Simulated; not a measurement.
The technetium ion Tc2+, configuration [Kr] 4d5. Method: Dirac Kohn-Sham, AM05, spin-unpolarised, spherical densities, finite nucleus; open shells fill j = l - 1/2 first; Fermi nuclear charge, rms radius 4.4112 fm; computed with a radial shooting solver on a logarithmic mesh with Libxc functionals.

Normalised radial functions P(r) = r R(r) (large component), r in bohr:

r           4p3/2    4d3/2    4d5/2
0.00117    0.0005   0.0000   0.0000
0.001351   0.0007   0.0000   0.0000
0.001561   0.0009   0.0000   0.0000
0.001802   0.0012   0.0000   0.0000
0.002098   0.0016   0.0000   0.0000
0.002423   0.0021   0.0000   0.0000
0.002798   0.0028   0.0000   0.0000
0.003232   0.0037   0.0000   0.0000
0.003732   0.0049   0.0000   0.0000
0.00431    0.0064   0.0001   0.0000
0.004978   0.0084   0.0001   0.0001
0.005749   0.0110   0.0001   0.0001
0.006693   0.0145   0.0002   0.0002
0.007729   0.0189   0.0003   0.0002
0.008927   0.0244   0.0004   0.0004
0.01031    0.0315   0.0007   0.0006
0.01191    0.0404   0.0010   0.0008
0.01375    0.0516   0.0014   0.0013
0.01588    0.0655   0.0021   0.0019
0.01834    0.0825   0.0031   0.0028
0.02135    0.1043   0.0046   0.0042
0.02466    0.1289   0.0067   0.0062
0.02848    0.1575   0.0097   0.0090
0.03289    0.1898   0.0140   0.0131
0.03798    0.2250   0.0199   0.0188
0.04386    0.2618   0.0282   0.0267
0.05065    0.2975   0.0394   0.0376
0.0585     0.3287   0.0544   0.0521
0.0681     0.3515   0.0754   0.0726
0.07865    0.3573   0.1010   0.0976
0.09083    0.3411   0.1328   0.1288
0.1049     0.2969   0.1710   0.1664
0.1211     0.2201   0.2149   0.2099
0.1399     0.1099   0.2628   0.2575
0.1616    -0.0292   0.3113   0.3060
0.1866    -0.1859   0.3554   0.3505
0.2172    -0.3493   0.3898   0.3858
0.2509    -0.4760   0.4024   0.3998
0.2898    -0.5474   0.3874   0.3868
0.3346    -0.5394   0.3380   0.3398
0.3865    -0.4379   0.2503   0.2549
0.4463    -0.2440   0.1248   0.1321
0.5154     0.0232  -0.0328  -0.0232
0.5953     0.3278  -0.2113  -0.1999
0.693      0.6385  -0.4048  -0.3926
0.8003     0.8738  -0.5739  -0.5620
0.9243     1.0142  -0.7104  -0.7000
1.067      1.0435  -0.8000  -0.7921
1.233      0.9695  -0.8355  -0.8306
1.424      0.8201  -0.8176  -0.8160
1.644      0.6332  -0.7541  -0.7554
1.899      0.4456  -0.6568  -0.6607
2.211      0.2765  -0.5331  -0.5387
2.553      0.1577  -0.4106  -0.4168
2.948      0.0798  -0.2953  -0.3013
3.405      0.0353  -0.1966  -0.2017
3.933      0.0134  -0.1198  -0.1236
4.542      0.0043  -0.0659  -0.0685
5.245      0.0011  -0.0322  -0.0337
6.057      0.0002  -0.0137  -0.0144
7.052      0.0000  -0.0047  -0.0050
8.144      0.0000  -0.0014  -0.0015
9.405      0.0000  -0.0003  -0.0004
10.86      0.0000  -0.0001  -0.0001

4p3/2: eigenvalue -60.435 eV, 2 radial nodes at r = 0.157, 0.510 bohr, <r> = 1.18 bohr, 90 % of the charge inside 1.75 bohr. 4d3/2: eigenvalue -22.580 eV, 1 radial node at r = 0.501 bohr, <r> = 1.61 bohr, 90 % of the charge inside 2.53 bohr. 4d5/2: eigenvalue -22.270 eV, 1 radial node at r = 0.505 bohr, <r> = 1.62 bohr, 90 % of the charge inside 2.56 bohr.

The calculation behind this needed 0.14 s on one thread (processor not recorded).
